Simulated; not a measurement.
Reactions of FGaH$_{2}$O (`[OH][GaH][F]`).

Computed with an electronic-structure code on PBE0-D4/def2-TZVP structures; ΔE is electronic, products minus reactants. CBS: MP2 limit from def2 TZ/QZ plus the TZ coupled-cluster correction, frozen cores. This one scheme is used for every species. For Br, Ga outer-core shells are correlated without core-valence functions, which leaves a few kJ/mol of doubt a bond. Scalar relativity is left out up to krypton. Each species was taken in one conformer, which may not be the lowest.

**Question.** Order these by ΔE at CCSD(T)/CBS, lowest first. (Best estimate.)
A. `[OH][GaH][F]` + `BrB1CN1` → `[F][GaH][Br]` + `OB1CN1`
B. `[OH][GaH][F]` + `C=NC[SiH2]C` → `C=N[CH2][GaH][OH]` + `C[SiH2]F`
C. `[OH][GaH][F]` + silanol → `[F][GaH][O][SiH3]` + H₂O

**Answer.** A (-0.99 eV), B (-0.50 eV), C (-0.23 eV).

Largest T1 diagnostic: 0.015, for `[OH][GaH][F]`.

Wall times of runs on species here: PBE0-D4/def2-TZVP vibrational analysis (9 runs), 0.8 s to 2.8 min each. They ran on 2 to 4 threads of various AMD EPYC and Arm Neoverse processors (where recorded), plus one NVIDIA H100 GPU for one of the runs. Some shared hosts and GPUs; development build.
